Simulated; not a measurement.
Stepwise reaction of tetramethylsilane with hydrogen fluoride, as a gas-phase model of exchange steps in deposition or etching. ΔE in kJ/mol.

Calculated with an electronic-structure code (gas phase, PBE0-D4/def2-TZVP geometries, no zero-point term in ΔE). CCSD(T)/CBS adds triple-zeta CCSD(T) − MP2 to the extrapolated MP2 energy (def2 sets, frozen cores). This one scheme is used for every species. Functionals use def2-TZVPP. B3LYP here is the variant with VWN-RPA as its local correlation; programs differ in this.

| step | reaction | PBE-D4 | B3LYP-D4 | ωB97M-V | CCSD(T)/CBS |
| --- | --- | --- | --- | --- | --- |
| 1 | `C[Si](C)(C)C` + H–F → `C[Si](C)(C)F` + CH₄ | -150.4 | -163.9 | -161.1 | -155.5 |
| 2 | `C[Si](C)(C)F` + H–F → `C[Si](C)(F)F` + CH₄ | -153.0 | -166.3 | -163.3 | -159.6 |
| 3 | `C[Si](C)(F)F` + H–F → `C[Si](F)(F)F` + CH₄ | -144.3 | -157.3 | -155.1 | -153.5 |

Q: Give the row of step 4, `C[Si](F)(F)F` + H–F → `F[Si](F)(F)F` + CH₄. (Best estimate.)

A: The calculation gave: 
| step | reaction | PBE-D4 | B3LYP-D4 | ωB97M-V | CCSD(T)/CBS |
| --- | --- | --- | --- | --- | --- |
| 4 | `C[Si](F)(F)F` + H–F → `F[Si](F)(F)F` + CH₄ | -120.0 | -133.4 | -131.4 | -132.5 |

Q: By hand: ΔE of the 4 steps together at CCSD(T)/CBS.

A: (-155.5) + (-159.6) + (-153.5) + (-132.5) = -601.1 kJ/mol, or -150.3 kJ/mol a step.

In ΔE step 2 is the lowest and step 4 the highest. All are downhill at CCSD(T)/CBS. PBE-D4 differs from CCSD(T)/CBS by 5.1 to 12.5 kJ/mol a step. Isolated molecules leave out the surface, adducts and barriers. Largest T1 diagnostic: 0.011.

Wall times of runs on species here (2 to 17 atoms): PBE-D4/def2-TZVPP single point (7 runs), 0.2 to 7.5 s each on 2 to 4 threads, plus one NVIDIA H100 GPU for one of the runs; PBE0-D4/def2-TZVP vibrational analysis (6 runs), 1.2 s to 3.1 min each on 2 to 4 threads. They ran on various AMD EPYC and Arm Neoverse processors (where recorded). Some hosts and some GPUs were shared with other jobs. The program was a development build.
